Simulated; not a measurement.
Species: C5H6, charge 0, singlet. C5H6 (SMILES C1CC=CC=1).
B3LYP-D3(BJ)/def2-TZVP minimum from the program:
```
C
H 1 1.0967
H 1 1.0967 2 105.98
C 1 1.5009 2 111.95 3 -122.32
C 4 1.3437 1 109.10 2 -120.58
H 4 1.0795 5 126.87 1 180.00
H 5 1.0808 4 126.18 6 0.00
C 5 1.4651 7 124.53 4 180.00
C 8 1.3437 5 109.29 7 180.00
H 9 1.0795 8 126.87 5 180.00
H 8 1.0808 9 126.18 10 0.00
```
Charge 0, spin multiplicity 1.

Total energies in cc-pVDZ, 26 correlated electrons, 5 frozen orbitals. UHF or UKS for unpaired electrons; spin-orbit terms are left out. Correlated methods leave the cores frozen. No relativity. The restricted determinant of C5H6 (C1=CCC=C1, singlet) is unstable towards broken spin symmetry in at least one set run.

| method | program | energy (Eh) | minus CCSDT(Q) (mEh) |
|---|---|---|---|
| HF | unnamed code | -192.80855 | 737.96 |
| MP2 | unnamed code | -193.47150 | 75.01 |
| CCSD | unnamed code | -193.51544 | 31.07 |
| CCSD(T) | unnamed code | -193.54368 | 2.84 |
| UCCSD(T) | unnamed code | -193.54235 | 4.17 |
| CCSDT(Q) | unnamed code | -193.54651 | 0.00 |

Rough core times of the program's runs on a shared machine: CCSD(T) under 20 s, UCCSD(T) 2 min.
